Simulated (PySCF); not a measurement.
C3H9In, SMILES [CH2]([InH2])CC.

Geometry optimised at PBE-D3(BJ)/def2-SVP. The structure was generated by enumeration; whether it is a known compound was not checked. The def2 effective core potentials stand for the cores of In; spin–orbit coupling is left out. The values are those of a single conformer.

Two levels are set side by side: TDDFT-PBE/def2-SVPD (PySCF) and TDDFT-CAM-B3LYP/def2-SVPD (PySCF). Vertical, same geometry. The lowest singlet is HOMO→LUMO 100 % with PBE and HOMO→LUMO 98 % with the other functional; states are paired by order. Differences are taken from unrounded values.

```tsv
quantity	TDDFT-CAM-B3LYP
lowest singlet excitation (eV)	4.30
lowest triplet excitation (TDA) (eV)	4.01
first bright state (f over 0.05) (eV)	6.41
its oscillator strength	0.16
```

What does TDDFT-PBE give, and how far is it from TDDFT-CAM-B3LYP? (An estimate is asked for; the answer gives what the named calculation found.)


```json
[
 {"quantity": "lowest singlet excitation (eV)", "TDDFT-PBE": "3.81", "TDDFT-PBE minus TDDFT-CAM-B3LYP": "-0.49"},
 {"quantity": "lowest triplet excitation (TDA) (eV)", "TDDFT-PBE": "3.55", "TDDFT-PBE minus TDDFT-CAM-B3LYP": "-0.46"},
 {"quantity": "first bright state (f over 0.05) (eV)", "TDDFT-PBE": "5.77", "TDDFT-PBE minus TDDFT-CAM-B3LYP": "-0.65"},
 {"quantity": "its oscillator strength", "TDDFT-PBE": "0.10", "TDDFT-PBE minus TDDFT-CAM-B3LYP": "-0.05"}
]
```

Functionals without exact exchange tend to place singlet excitations lower, as here. Differences between two approximate levels are no errors against the true value.

Rough cost on one machine, each run with all the roots and properties that it gave: TDDFT-CAM-B3LYP against TDDFT-PBE about 5 times.
